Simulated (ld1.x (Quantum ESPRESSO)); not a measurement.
An odd input for ld1.x (Quantum ESPRESSO) 7.5 (B (Z = 5))

Command:

```bash
ld1.x < B.in > B.out
```

Input:

```
&input
   title='B', zed=5., rel=0, dft='PBE', iswitch=3,
   config='[He] 2s2 2p0.75 3d-2',
   nld=3, rlderiv=3.95, eminld=-3.0, emaxld=5.0, deld=0.02
 /
 &inputp
   pseudotype=3, lpaw=.true., tm=.true., lloc=-1, rcloc=1.65,
   nlcc=.true., new_core_ps=.true., rcore=1.05,
   which_augfun='SINC', rmatch_augfun=0.95,
   file_pseudopw='B.UPF', file_wfcaegen='ae.wfc', file_wfcncgen='nc.wfc', file_beta='beta', file_chi='chi', file_wfcusgen='us.wfc'
 /
6
2S  1  0   2.00   0.00  1.25  1.45  0.0
2S  1  0   0.00  -0.25  1.25  1.45  0.0
2P  2  1   0.75   0.00  2.75  3.65  0.0
2P  2  1   0.00   2.05  2.75  3.65  0.0
3D  3  2  -2.00   0.30  2.60  3.20  0.0
3D  3  2  -2.00   2.20  2.60  3.20  0.0
 &test
   configts(1)='2s2 2p0.75'
 /
```

This is an input that runs to its end, with one change: augmentation shape typed as SINC. The unchanged file is no sound one. The ghost test of this file was not conclusive. Its overlap operator is not positive definite in a basis up to 400 Ry (lowest eigenvalue d -0.33), so the file is unfit for use: the generalised eigenproblem breaks down once the basis is large enough, and its test numbers describe a broken file.

Question: How does the run end?

Answer: The program stops during the generation: "ld1_to_paw: Specified augmentation functions (SINC) not allowed or coded".

```
      Computing core charge for nlcc:

       r > 1.05 : true rho core
      Core charge pseudized with two Bessel functions
      Integrated core pseudo-charge :   0.30
      Wfc-us  2S rcutus= 1.441  Estimated cut-off energy=    21.18 Ry
      Wfc-us  2S rcutus= 1.441  Estimated cut-off energy=    22.22 Ry
      Wfc-us  2P rcutus= 3.635  Estimated cut-off energy=     6.19 Ry
      Wfc-us  2P rcutus= 3.635  Estimated cut-off energy=     8.92 Ry
      Wfc-us  3D rcutus= 3.208  Estimated cut-off energy=    10.36 Ry
      Wfc-us  3D rcutus= 3.208  Estimated cut-off energy=    18.56 Ry

     Required augmentation: SINC   radius:    0.950000

 %%%%%%%%%%%%%%%%%%%%%%%%%%%%%%%%%%%%%%%%%%%%%%%%%%%%%%%%%%%%%%%%%%%%%%%%%%%%%%
     Error in routine ld1_to_paw (1):
     Specified augmentation functions (SINC) not allowed or coded
 %%%%%%%%%%%%%%%%%%%%%%%%%%%%%%%%%%%%%%%%%%%%%%%%%%%%%%%%%%%%%%%%%%%%%%%%%%%%%%

     stopping ...
```

Run times: of two timed runs behind this (1 unconverged or failed), the shorter lasted 0.69 s of wall time and the longer 2.6 s, on one thread (processor not recorded).
